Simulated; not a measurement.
Question: Charge is removed step by step from the 2p down level of the neon ion Ne2+, starting from [He] 2s2 2p(up 3, down 1). Calculated with a radial shooting solver on a logarithmic mesh with Libxc functionals: non-relativistic Kohn-Sham, PBE, spin-polarised, spherical densities, point nucleus. At the starting occupation the eigenvalue is -52.000 eV. Estimate the energy to remove one whole electron from this level, the eigenvalue at the end, and how far E(n) bends from a straight line.

Answer: Delta-SCF 63.323 eV; final eigenvalue -74.926 eV; the deviation from the straight line is -2.868 eV at 0.5 electron removed, the largest on the grid computed. Slater's transition state (half an electron removed) gives 63.253 eV. Integrating minus the eigenvalue over the occupation (Janak's theorem) gives 63.323 eV. The mean slope of the eigenvalue, de/dn, is 22.9 eV per electron. Ionisation energy of Ne2+ in the NIST Atomic Spectra Database: 63.423 eV (measured).

Cost: 9 timed runs behind this took 0.09 to 0.11 s of wall time each (median 0.1 s), on one thread (processor not recorded).
